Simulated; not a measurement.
`[OH][Zn][CH2]Cl` + H–F → `[F][Zn][CH2]Cl` + H₂O at 298.15 K and 1 bar (ligand exchange at a Zn–O bond).

Isolated molecules relaxed with PBE0-D4/def2-TZVP; ΔE leaves out vibrations. CCSD(T)/CBS is the MP2 limit (def2-TZVPP, def2-QZVPP) plus CCSD(T) − MP2 in def2-TZVPP, frozen cores. This one scheme is used for every species. Scalar relativity is left out up to krypton. One conformer a species, not always the lowest.

```tsv
species	CCSD(T)/CBS energy (Eh)	H − E (kJ/mol)	S (J/(mol·K))
`[OH][Zn][CH2]Cl`	-2353.20437	125.0	343.9
H–F	-100.39570	33.5	173.6
`[F][Zn][CH2]Cl`	-2377.23406	94.6	324.2
H₂O	-76.37941	66.4	188.7
```

H − E and S are ideal-gas, rigid-rotor, harmonic terms from PBE0-D4/def2-TZVP, for one conformer and one mirror image of each species. 1 Eh = 2625.50 kJ/mol, R = 8.31446 J/(mol·K).

Question: By hand: ΔE, ΔH, ΔS and ΔG.

Answer: ΔE = (-2377.23406) + (-76.37941) − (-2353.20437) − (-100.39570) = -0.01340 Eh = -35.2 kJ/mol. Δ(H − E) = 94.6 + 66.4 − 125.0 − 33.5 = 2.5, so ΔH = -32.7 kJ/mol. ΔS = 324.2 + 188.7 − 343.9 − 173.6 = -4.6 J/(mol·K). ΔG = -32.7 − 298.15 × (-4.6)/1000 = -31.3 kJ/mol.

Question: By hand: the equilibrium constant, and the temperature at which ΔG would vanish if ΔH and ΔS stayed fixed.

Answer: log₁₀ K = −ΔG/(RT ln 10) = 5.5. ΔG = 0 at ΔH/ΔS = 7109 K, far beyond where these terms or the molecules hold.

The number of gas molecules stays the same, so ΔS is small and ΔH decides. A doubt of 5 kJ/mol in ΔE shifts log₁₀ K by 0.9 here. Other conformers and mirror images would add mixing entropy, several J/(mol·K) or more a flexible species. Modes under 60 cm⁻¹, often nearly free rotors, make the harmonic entropy too high. These are equilibria of isolated gas molecules and say nothing of rates. Largest T1 diagnostic: 0.015 (customary marks: 0.02 for closed shells, 0.045 for open ones).

Wall times of runs on species here (2 to 7 atoms): CCSD(T)/def2-TZVPP single point (2 runs), 0.25 to 0.3 s each on 2 threads; CCSD(T)/def2-QZVPP single point (2 runs), 0.75 to 1.4 s each on 2 threads; PBE0-D4/def2-TZVPP single point (4 runs), 0.15 to 4.4 s each on 2 to 4 threads; PBE0-D4/def2-TZVP relaxation (4 runs), 0.76 s to 4.5 min each on 2 to 4 threads; PBE0-D4/def2-TZVP vibrational analysis (4 runs), 0.8 s to 2.5 min each on 2 to 4 threads. They ran on Arm Neoverse V1 or Arm Neoverse V2 (where recorded). Some hosts were shared with other jobs. The program was a development build.
